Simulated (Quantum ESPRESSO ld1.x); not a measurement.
Values are calculated unless marked as measured or tabulated.
Question: The mean radii <r> (bohr) of the occupied orbitals of an atom or ion are listed with their occupations. Level of theory: scalar-relativistic Kohn-Sham, LDA (Slater exchange, VWN5 correlation), spin-polarised, spherical densities, point nucleus (ld1.x of Quantum ESPRESSO 7.5).

orbital  occ.      <r>
1s down     1  0.01278
1s up       1  0.01278
2s up       1  0.05366
2s down     1  0.05366
2p up       3  0.05066
2p down     3  0.05066
3s up       1   0.1386
3s down     1   0.1386
3p up       3   0.1439
3p down     3   0.1439
3d up       5   0.1312
3d down     5   0.1312
4s up       1   0.2988
4s down     1   0.2988
4p up       3   0.3240
4p down     3   0.3240
4d up       5   0.3353
4d down     5   0.3353
4f up       7   0.3276
4f down     7   0.3275
5s up       1   0.6131
5s down     1   0.6120
5p up       3   0.6935
5p down     3   0.6919
5d up       5   0.8076
5d down     5   0.8057
6s up       1    1.351
6s down     1    1.362
6p up       3    1.690
6p down     3    1.719
5f up       7    1.255
5f down     1    1.304

Name the element and its charge. Open shells, if any, are filled with parallel spins first.

Answer: Z = 96, curium, charge +2: Cm2+ in [Rn] 5f8. The 1s radius gives Z: for a bare nucleus <r> = (2 gamma + 1)/(2Z) with gamma = sqrt(1 - (Z/c)^2), 0.01264 bohr for Z = 96, and screening makes it slightly larger (0.01278 here). The occupations add up to 94, and the charge is Z minus that.

The calculation behind this took 2.3 s of wall time on one thread (processor not recorded).
